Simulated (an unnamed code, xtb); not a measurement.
One start, two levels: diboron tetrafluoride (intended: SMILES FB(F)B(F)F), every atom displaced at random, sigma 0.30 A.

```xyz
6

F      1.2953    -0.9937     1.1827
B     -0.1698    -0.5092     0.5522
F     -0.7079    -1.3941     0.7711
B     -0.3110     0.5232    -0.1049
F      0.7331     0.6559    -1.9308
F     -0.8396     1.7180    -0.4703
```
Charge 0, spin multiplicity 1.

With GFN2-xTB (xtb) the first stationary point (minimum) lies 245.3 kcal/mol below the start; the intended bonds are there; point group D2d.

Problem. What does B3LYP (VWN5)/def2-TZVP, restricted (unnamed code) give from the same start?

Solution. The same connectivity: the first stationary point (very flat minimum (lowest mode 13 cm⁻¹; its symmetry is not resolved)) lies 281.5 kcal/mol below the start; the intended bonds are there; point group D2d.
Distances (Å): F1–B2 1.323, B2–F3 1.323, B2–B4 1.720, B4–F5 1.323, B4–F6 1.323; angles (°): F1–B2–F3 116.8, F1–B2–B4 121.6, F3–B2–B4 121.6, B2–B4–F5 121.5, B2–B4–F6 121.6, F5–B4–F6 116.8.  Bonds are judged by distance (1.2 times the sum of covalent radii, 1.32 for bridging hydrogen, 1.5 where pieces are held stiffly; atoms across a flat four-ring of two O, N, S or halogen bridges, and doubly bridged s-block atoms, are not joined).
